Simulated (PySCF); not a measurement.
# Rotational lines of NaAt

Lines J+1 ← J of the vibrational ground state, computed from RHF-CCSD(T) constants of NaAt, ¹Σ⁺ (singlet), closed shell (basis Na cc-pVDZ, At cc-pVDZ-PP with ECP60; scalar-relativistic core potentials; PySCF 2.14; masses 22.9898 and 209.9871 u), in MHz:

```csv
J,ν (MHz)
2,17935.7
3,23914.0
4,29892.1
5,35869.9
6,41847.4
```

Question: Find B0 and the effective bond length r0; with αe = 0.000446 cm⁻¹, find Re.

Answer: ν = 2B0(J+1) − 4D(J+1)³ gives B0 = 0.099713 cm⁻¹. With the reduced mass μred = 20.721 u, r0 = √(16.8576/(μred·B0)) (u, cm⁻¹, Å) = 2.8564 Å. Be = B0 + αe/2 = 0.099936 cm⁻¹ gives Re = 2.853 Å.

Correlated steps freeze 5 core orbitals. Correlated levels converge slowly with the basis: in double zeta they bind strong bonds too weakly, by up to about 1 eV, and carry superposition errors of some tenths. These are scalar-relativistic numbers at best; spin–orbit coupling would shift them, the dissociation energy most. Where the molecule has an RHF reference, its open-shell atoms are computed with UHF.
